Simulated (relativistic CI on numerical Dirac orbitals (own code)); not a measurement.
## Inner-shell lines of Hf⁵⁷⁺

Calculated at this level of theory: Dirac-Coulomb-Breit CI, orbitals from a KLI potential per configuration, QED by a radiative potential, valence Slater integrals scaled by 0.85 (own radial code, finite nucleus).

Configurations in the expansion (outside the closed core 1s2 2s2): 2p6.3s2.3p3, 2p5.3s2.3p3.3d, 2p5.3s2.3p3.4s, 2p5.3s2.3p3.4d, 2p6.3s.3p4, 2p5.3s.3p4.4s. Levels of other configurations are missing.

The table holds the strongest lines. The upper levels have an inner-shell vacancy. Auger decay, open to those above the ionisation limit, is not computed, and radiative decays to configurations outside the model are missing too. Absolute energies can be off by a few tenths of a per cent, and at this charge the scaling can make term splittings too narrow, so close lines can change order. LS names give the leading component, which can be well under half, for lower levels too. Brackets number the levels in order of energy.

```
 E (eV)                        Upper                    Lower   A (s⁻¹)  gA (s⁻¹)
 8390.8   2p5.3s2.3p3.3d 4F_7/2 [93]  2p6.3s2.3p3 2D°_5/2 [3]  3.32e+14  2.66e+15
 8394.9   2p5.3s2.3p3.3d 2D_5/2 [35]  2p6.3s2.3p3 2P°_3/2 [1]  5.44e+14  3.26e+15
 8396.7   2p5.3s2.3p3.3d 4P_5/2 [90]  2p6.3s2.3p3 4S°_3/2 [2]  7.81e+14  4.69e+15
 8406.4  2p5.3s2.3p3.3d 2D_5/2 [139]  2p6.3s2.3p3 2P°_3/2 [8]  1.54e+15  9.26e+15
 8409.8   2p5.3s2.3p3.3d 2D_5/2 [37]  2p6.3s2.3p3 2P°_3/2 [1]  1.48e+15  8.89e+15
 8409.8  2p5.3s2.3p3.3d 2F_7/2 [105]  2p6.3s2.3p3 2D°_5/2 [3]  1.08e+15  8.61e+15
 8412.2   2p5.3s2.3p3.3d 2P_3/2 [38]  2p6.3s2.3p3 2P°_3/2 [1]  2.14e+15  8.56e+15
 8412.5  2p5.3s2.3p3.3d 2P_1/2 [112]  2p6.3s2.3p3 2P°_1/2 [4]  2.26e+15  4.53e+15
 8413.3  2p5.3s2.3p3.3d 4P_5/2 [103]  2p6.3s2.3p3 4S°_3/2 [2]  8.31e+14  4.99e+15
 8414.1  2p5.3s2.3p3.3d 2D_3/2 [113]  2p6.3s2.3p3 2P°_1/2 [4]  2.10e+15  8.40e+15
 8416.2   2p5.3s2.3p3.3d 4P_1/2 [39]  2p6.3s2.3p3 2P°_3/2 [1]  2.10e+15  4.21e+15
 8416.8  2p5.3s2.3p3.3d 2D_5/2 [109]  2p6.3s2.3p3 2D°_5/2 [3]  9.49e+14  5.69e+15
 8418.4  2p5.3s2.3p3.3d 2D_5/2 [110]  2p6.3s2.3p3 2D°_5/2 [3]  1.05e+15  6.33e+15
 8419.3  2p5.3s2.3p3.3d 2P_3/2 [141]  2p6.3s2.3p3 2P°_3/2 [8]  2.30e+15  9.18e+15
 8419.4  2p5.3s2.3p3.3d 4P_3/2 [104]  2p6.3s2.3p3 4S°_3/2 [2]  1.77e+15  7.10e+15
 8420.1  2p5.3s2.3p3.3d 2P_3/2 [111]  2p6.3s2.3p3 2D°_5/2 [3]  2.02e+15  8.08e+15
 8422.3  2p5.3s2.3p3.3d 4P_1/2 [107]  2p6.3s2.3p3 4S°_3/2 [2]  2.03e+15  4.05e+15
 8427.6  2p5.3s2.3p3.3d 2P_1/2 [143]  2p6.3s2.3p3 2P°_3/2 [8]  1.76e+15  3.53e+15
 8429.8  2p5.3s2.3p3.3d 2D_5/2 [144]  2p6.3s2.3p3 2P°_3/2 [8]  7.37e+14  4.42e+15
 8432.0  2p5.3s2.3p3.3d 2F_7/2 [115]  2p6.3s2.3p3 2D°_5/2 [3]  5.94e+14  4.75e+15
 9524.0  2p5.3s2.3p3.3d 2F_7/2 [169]  2p6.3s2.3p3 2D°_5/2 [3]  1.02e+15  8.16e+15
 9525.3  2p5.3s2.3p3.3d 4P_3/2 [167]  2p6.3s2.3p3 4S°_3/2 [2]  1.11e+15  4.45e+15
 9527.5  2p5.3s2.3p3.3d 2D_3/2 [149]  2p6.3s2.3p3 2P°_3/2 [1]  1.34e+15  5.35e+15
 9529.5  2p5.3s2.3p3.3d 2F_5/2 [168]  2p6.3s2.3p3 4S°_3/2 [2]  6.45e+14  3.87e+15
 9530.6  2p5.3s2.3p3.3d 2D_5/2 [150]  2p6.3s2.3p3 2P°_3/2 [1]  1.37e+15  8.23e+15
 9532.0  2p5.3s2.3p3.3d 4P_1/2 [206]  2p6.3s2.3p3 2P°_3/2 [8]  1.33e+15  2.67e+15
 9532.6  2p5.3s2.3p3.3d 4P_1/2 [151]  2p6.3s2.3p3 2P°_3/2 [1]  1.42e+15  2.83e+15
 9537.9  2p5.3s2.3p3.3d 2D_5/2 [171]  2p6.3s2.3p3 2D°_5/2 [3]  5.81e+14  3.48e+15
 9540.7  2p5.3s2.3p3.3d 2D_5/2 [207]  2p6.3s2.3p3 2P°_3/2 [8]  1.38e+15  8.30e+15
 9541.8  2p5.3s2.3p3.3d 2P_3/2 [208]  2p6.3s2.3p3 2P°_3/2 [8]  1.36e+15  5.42e+15
 9548.1  2p5.3s2.3p3.3d 2D_5/2 [171]  2p6.3s2.3p3 4S°_3/2 [2]  6.61e+14  3.97e+15
 9549.7  2p5.3s2.3p3.3d 2F_7/2 [176]  2p6.3s2.3p3 2D°_5/2 [3]  3.75e+14  3.00e+15
10846.0  2p5.3s2.3p3.4d 2F_7/2 [341]  2p6.3s2.3p3 2D°_5/2 [3]  4.17e+14  3.33e+15
10849.3  2p5.3s2.3p3.4d 2D_5/2 [346]  2p6.3s2.3p3 2D°_5/2 [3]  4.28e+14  2.57e+15
10885.4  2p5.3s2.3p3.4d 2F_7/2 [369]  2p6.3s2.3p3 2D°_5/2 [3]  3.11e+14  2.49e+15
```

The calculation behind this took 1.3 s on one thread (processor not recorded).
